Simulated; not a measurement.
Reactions of CH8Si2Te (`[SiH3]C[SiH2][TeH]`).

Isolated molecules relaxed with PBE0-D4/def2-TZVP; ΔE leaves out vibrations. CBS: MP2 limit from def2 TZ/QZ plus the TZ coupled-cluster correction, frozen cores. This one scheme is used for every species. Functionals use def2-TZVPP. def2 core potentials past Kr. For Se, Te outer-core shells are correlated without core-valence functions, which leaves a few kJ/mol of doubt a bond. Scalar relativity is left out up to krypton. One conformer a species, not always the lowest.

```
                                                                 reaction  PBE0-D4 (kcal/mol)  B2PLYP (kcal/mol)  r2SCAN-D4 (kcal/mol)
`[SiH3]C[SiH2][TeH]` + `C[SiH](F)S` → `F[SiH]([SiH3])S` + `CC[SiH2][TeH]`                14.1               15.7                  15.7
        `[SiH3]C[SiH2][TeH]` + `C=NC#N` → `C=N[SiH2][TeH]` + `N#CC[SiH3]`               -14.1              -17.3                 -14.5
`[SiH3]C[SiH2][TeH]` + `NB(F)[SeH]` → `NB(F)[TeH]` + `[SiH3]C[SiH2][SeH]`                 2.9                2.4                   2.7
                     `[SiH3]C[SiH2][TeH]` + BH₃ → `B[SiH2]C[SiH3]` + H₂Te                19.2               19.1                  18.7
              `[SiH3]C[SiH2][TeH]` + `C=S` → `[SiH3][TeH]` + `[SiH3]CC=S`                 4.1                3.6                   3.3
              `[SiH3]C[SiH2][TeH]` + `CBS` → `C[SiH2][TeH]` + `[SiH3]CBS`                -1.3               -1.9                  -1.7
        `[SiH3]C[SiH2][TeH]` + `N=CCl` → `[SiH3]/N=C/Cl` + `C[SiH2][TeH]`                -9.4              -12.5                 -11.1
            `[SiH3]C[SiH2][TeH]` + `BBC` → `BB(C)C[SiH3]` + `[SiH3][TeH]`                -1.8               -2.1                  -1.9
          `[SiH3]C[SiH2][TeH]` + `FC#CS` → `SC#C[TeH]` + `F[SiH2]C[SiH3]`               -43.0              -50.2                 -47.2
                      `[SiH3]C[SiH2][TeH]` + CH₄ → `CC[SiH2][TeH]` + SiH₄                14.2               13.4                  14.8
```

(1) Give the CCSD(T)/CBS values in the same order. (An estimate is asked.)

Largest T1 diagnostic: 0.016, for `C=S`.

Answers

(1) The program gave: 16.3, -16.8, 2.6, 20.8, 6.1, -1.1, -9.7, -1.4, -49.3, 14.3 kcal/mol.

Wall times of runs on species here (3 to 15 atoms): PBE0-D4/def2-TZVPP single point (28 runs), 0.25 to 8.5 s each; r2SCAN-D4/def2-TZVPP single point (28 runs), 0.6 to 8 s each; PBE0-D4/def2-TZVP relaxation (28 runs), 0.85 s to 2.2 min each; CCSD(T)/def2-TZVPP single point (28 runs), 0.55 s to 7.6 min each; PBE0-D4/def2-TZVP vibrational analysis (22 runs), 1.5 s to 3.5 min each. They ran on 2 to 4 threads of various AMD EPYC, Arm Neoverse and Intel Xeon processors (where recorded). Some hosts were shared, so the times are rough. The program was a development build.
